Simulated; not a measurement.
Born–Oppenheimer molecular dynamics of Cl$_{2}$H$_{2}$OSn (6 atoms, charge 0, multiplicity 1). It starts at the highest image of a converged band. Of that band: Neighbouring images differ by up to 1.8 eV, so the band resolves the path poorly. A vibrational analysis at the climbing image gives one clearly imaginary mode, 1017i cm⁻¹: a first-order saddle point.

Method: RKS PBE/def2-SVP.

```yaml
ensemble: NVE (velocity Verlet)
time_step: 0.5 fs
steps_asked: 200
starting_velocities_drawn_for: 100 K
seed: 8009
```

First frame:

```xyz
6
Properties=species:S:1:pos:R:3
Sn -0.197 0.062 0.409
H 0.899 -0.101 1.802
O 1.933 -0.019 0.465
H 2.331 -0.872 0.182
Cl -0.813 1.895 -0.985
Cl -0.883 -1.917 -0.734
```

Q: What does the run give?

A: The run went to its last step.

```
steps done                                               : 200
time covered                                             : 100 fs
mean temperature over the second half                    : 2445 K
spread of the potential energy over the second half      : 69.9 meV per atom
mean potential energy of the second half above the start : -202.9 meV per atom
```

The conserved energy wandered by up to 5.1 meV per atom (net 4.0 meV per atom), which is poor conservation. The kinetic energy rose, since the run started high on the potential surface and went downhill. It ends in pieces (Cl2Sn + H2O), so much of that is their flight and rotation, not heat. A run of 0.1 ps of so small a system gives no equilibrium averages. The orbitals stay closed-shell, which can raise the energy where a bond breaks towards radicals; this wasn't checked here.

Q: What happens to the structure?

A: Between its relaxed ends the band would form H2–O3 and break Sn1–H2. These pairs go: H2–O3 1.69 → 0.81 Å, Sn1–H2 1.78 → 3.74 Å. In the last frame they stand as after the step (other bonds may differ from the relaxed reactants and products). These pairs come and go: their bonding changes 18 times, last at 96 of 100 fs, so the outcome isn't settled. Also parted: Sn1–O3 2.13 → 4.25 Å. It ends as Cl2Sn + H2O. Pairs count as bonded within 1.25 times the sum of covalent radii (0.12 Å more for H–H). This is one draw of velocities; another would differ in detail.

Q: How do temperature and energy run in time?

A: 
```
time (fs)  T (K)  potential energy less start (eV)  conserved less start (meV/atom)
        0    100                             0.000                             0.00
        3     87                             0.007                             0.03
        6     99                             0.001                             0.03
        9    187                            -0.045                             0.04
       12    545                            -0.229                             0.19
       15   2083                            -1.026                            -0.16
       18   1741                            -0.834                             2.45
       21   2447                            -1.214                            -0.05
       24   1650                            -0.799                             0.44
       27   4088                            -2.086                            -3.99
       30   4058                            -2.074                            -4.60
       33   1965                            -0.961                             0.48
       36   3108                            -1.556                            -0.10
       39   2172                            -1.045                             4.42
       42   3070                            -1.537                            -0.24
       45   1960                            -0.959                             0.51
       48   3993                            -2.042                            -4.77
       51   4020                            -2.051                            -3.97
       54   1706                            -0.828                             0.52
       57   3217                            -1.616                            -0.76
       60   1944                            -0.939                             2.44
       63   2358                            -1.167                             0.06
       66   1836                            -0.895                             0.42
       69   2899                            -1.473                            -4.31
       72   3329                            -1.683                            -2.22
       75   1220                            -0.576                             0.59
       78   3446                            -1.746                            -2.66
       81   2780                            -1.410                            -4.00
       84   1585                            -0.765                             0.45
       87   2383                            -1.180                             0.03
       90   1441                            -0.667                             4.33
       93   2559                            -1.273                            -0.24
       96   1514                            -0.728                             0.53
       99   3145                            -1.602                            -4.59
```

The run took 4.7 min on 2 threads of Arm Neoverse V1 (shared host), peak memory 0.12 GiB.
